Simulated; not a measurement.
An input meant for Ti(C5H4CF3)Cl3 (C₆H₄Cl₃F₃Ti) (charge 0, singlet; with a point charge).

```yaml
crystal:
  periodic: [false, false, false]
  atoms:
    - {symbol: Ti, position_ang: [-0.320832, -0.482261, -1.411858]}
    - {symbol: C, position_ang: [0.370363, 0.491733, 0.633031]}
    - {symbol: C, position_ang: [1.305071, 1.667811, 0.684106]}
    - {symbol: F, position_ang: [0.960848, 2.614181, -0.216869]}
    - {symbol: F, position_ang: [1.266459, 2.247444, 1.909587]}
    - {symbol: F, position_ang: [2.579469, 1.296885, 0.448332]}
    - {symbol: C, position_ang: [-1.054003, 0.569013, 0.594596]}
    - {symbol: C, position_ang: [-1.552993, -0.761331, 0.595407]}
    - {symbol: C, position_ang: [-0.439601, -1.657174, 0.659366]}
    - {symbol: C, position_ang: [0.749637, -0.885093, 0.690709]}
    - {symbol: H, position_ang: [-1.643701, 1.489397, 0.524597]}
    - {symbol: H, position_ang: [-2.606692, -1.052827, 0.506125]}
    - {symbol: H, position_ang: [-0.494964, -2.751340, 0.631797]}
    - {symbol: H, position_ang: [1.779033, -1.259878, 0.697112]}
    - {symbol: Cl, position_ang: [1.718612, -0.391071, -2.251553]}
    - {symbol: Cl, position_ang: [-1.401476, 1.169425, -2.402579]}
    - {symbol: Cl, position_ang: [-1.215250, -2.304905, -2.291896]}
basis:
  gaussian: {orbitals: cc-pVTZ, fitting: {mean_field: def2-universal-jkfit}, point_charges: [{charge: 2.00, position_ang: [7.306, 0.987, 0.624]}]}
magnetization: {spin_polarized: true, initial_magnetization: 0}
hamiltonian: {xc: {name: HF}}
correlation: {method: mp2, frozen_orbitals: {Ti: 0}}
scf: {lower_state_search: full}
output: {forces: true}
```

```sh
$ dft run in.yaml --threads 2 --pin off --events-out ev --progress --plain --max-ram 22528MiB --backend cuda --devices 0, --max-vram 18GiB
```

Task: Predict how the program answers.

Result: The program refused the input. Frozen orbitals are typed for one element alone, and the program wants a count for each (the count typed has to fit that element's core, too).
```
Functional definition: HF
Error: "frozen_orbitals" has no count for C
```

Run time: the run behind this (17 atoms in its input) lasted 1.1 s of wall time on one NVIDIA H100 GPU, with 2 threads of AMD EPYC 7R13. The host and GPU were shared with other jobs. The program was a development build.
